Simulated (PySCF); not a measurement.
Finite-field polarisability of Ge⁻ (germanium, charge -1)

[Ar] 3d10 4s2 4p3, high-spin 4S determinant. Computed with PySCF 2.14 in aug-cc-pVTZ-PP with ECP10MDF (6s5p4d2f, 55 functions), with scalar relativity through the core potential. Frozen: 3s2 3p6 3d10. Energy changes in a uniform field (μhartree):

| axis | F (au) | HF | MP2 | CCSD | CCSD(T) |
| --- | --- | --- | --- | --- | --- |
| x | 0.0013 | -107.131 | -106.451 | -108.760 | -109.921 |
| x | 0.0026 | -429.706 | -426.677 | -436.030 | -440.653 |

(1) Derive α along x at CCSD(T) from the two fields.

(2) And the mean polarisability at each level?

The polarisability of an anion needs two sets of diffuse s and p functions; this basis lacks them, so these values show the method and not the converged property.

Results:

(1) With ΔE = −αF²/2 − γF⁴/24, α = −(16 ΔE(F) − ΔE(2F))/(6F²) = 130.0 bohr³.

(2) HF 126.7, MP2 125.9, CCSD 128.6, CCSD(T) 130.0 bohr³.
